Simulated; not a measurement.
The berkelium ion Bk92.2+, 4.8 electrons, occupied as [He] 2s(up 1, down 0.8) 2p1 (fractional occupations, a model configuration).

Method: scalar-relativistic Kohn-Sham, PBE, spin-polarised, spherical densities, finite nucleus; open shells are filled with parallel spins first (spin-orbit coupling, left out, can overturn this in heavy ions); Fermi nuclear charge, rms radius 5.82 fm (estimated from 0.836 A^(1/3) + 0.57 fm); computed with a radial shooting solver on a logarithmic mesh with Libxc functionals.

Energy parts (hartree):
part                       energy
total                 -14584.4628
kinetic                19812.1478
electron-nucleus      -34650.4939
Hartree                  368.0730
exchange-correlation    -114.1896

Orbitals (lengths in bohr, moments of r in powers of bohr; r(max) is where P^2 peaks):
| orbital | occ. | eigenvalue (hartree) | r(max) |
|---|---|---|---|
| 1s up | 1 | -5328.241 | 0.007350 |
| 1s down | 1 | -5326.946 | 0.007349 |
| 2s up | 1 | -1343.476 | 0.04358 |
| 2s down | 0.8 | -1340.710 | 0.04359 |
| 2p up | 1 | -1176.245 | 0.03742 |
| 2p down | 0 | -1173.358 | 0.03744 |

The highest occupied level is 2p up at -32007 eV. The electron density at the nucleus is 1.008e+07 e/bohr^3 (large components only).

Cost: the calculation behind this took 0.06 s (wall time) on one thread (processor not recorded).
